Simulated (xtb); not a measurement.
xtb input:

```bash
xtb mol.xyz --gfn 2 --sp --chrg 0 --uhf 1
```
mol.xyz:
```
13

C     -2.32161583     0.37088273     0.18788457
C     -0.84938544     0.13278303     0.07097530
C     -0.00662589     0.91900151    -0.70526235
C      1.35688451     0.63012366    -0.76097593
C      1.86837704    -0.44197946    -0.04086683
C      0.92743149    -1.14902420     0.69450120
N     -0.32368649    -0.90402977     0.76105526
H     -2.87408054    -0.51015572    -0.14420813
H     -2.63568999     1.22756701    -0.40681683
H     -2.59401088     0.54668984     1.23029734
H     -0.41253698     1.75223131    -1.26321708
H      2.01503332     1.24267206    -1.36606378
H      2.91669523    -0.70151979    -0.05491411
```

Problem. Which total energy does the run end on?

Solution. -18.72390 Eh (GFN2-xTB).
